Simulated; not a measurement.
Values are calculated unless marked as measured or tabulated.
Delta-SCF ionisation energy (eV) across the periodic table, ions of charge +2 in their NIST ground configurations, period by period with the f blocks last; some elements are not shown. Level of theory: Dirac Kohn-Sham, PBE, spin-unpolarised, spherical densities, finite nucleus; open shells fill j = l - 1/2 first; Fermi nuclear charge, rms radius of each element as measured or else 0.836 A^(1/3) + 0.57 fm (a radial shooting solver on a logarithmic mesh with Libxc functionals).

Be 158.78  B 37.495  C 48.194  N 47.102  O 53.897  F 60.590  Ne 67.366
Mg 81.079  Al 28.442  Si 33.971  P 29.792  S 34.107  Cl 38.225  Ar 42.484
K 46.777  Ca 51.118  Sc 24.891  Ti 26.971  V 28.923  Cr 30.777  Mn 32.427  Fe 34.119  Co 35.753  Ni 37.337  Cu 38.876  Zn 40.376  Ga 31.271  Ge 34.791  As 27.976  Se 31.166  Br 33.664  Kr 36.727
Rb 39.784  Sr 42.849  Zr 22.697  Nb 24.800  Mo 26.825  Tc 28.485  Ru 30.386  Rh 32.251  Pd 34.088  Ag 35.902  Cd 37.698  In 28.319  Sn 30.970  Sb 25.023  Te 27.537  I 28.724  Xe 31.087
Cs 33.426  Ba 35.753  Lu 21.064  Hf 22.057  Ta 23.864  W 25.645  Re 26.426  Os 28.125  Ir 29.797  Pt 31.449  Au 33.083  Hg 34.704  Tl 30.127  Pb 32.392  Bi 25.363  Po 27.576  At 26.073  Rn 28.114
Fr 30.120  Ra 32.099  Lr 21.827  Rf 24.066  Db 24.287  Sg 25.432  Bh 26.531  Hs 26.973
La 19.084  Ce 20.636  Pr 21.661  Nd 22.531  Pm 23.278  Sm 23.923  Eu 23.865  Gd 20.023  Tb 24.726  Dy 25.061  Ho 25.341  Er 25.570  Tm 25.753  Yb 25.893
Ac 17.490  Th 17.842  Pa 18.199  U 19.476  Np 20.634  Pu 21.721  Am 21.591  Cm 22.530  Bk 23.422  Cf 24.270  Es 25.078  Fm 25.850  Md 26.587  No 27.292

Spin polarisation and multiplet splitting are left out, so open shells lie too high by an amount that depends on their filling.

Timing: 206 timed runs behind this took 0.02 to 4.7 s of wall time each (median 0.11 s), on one thread (processor not recorded).
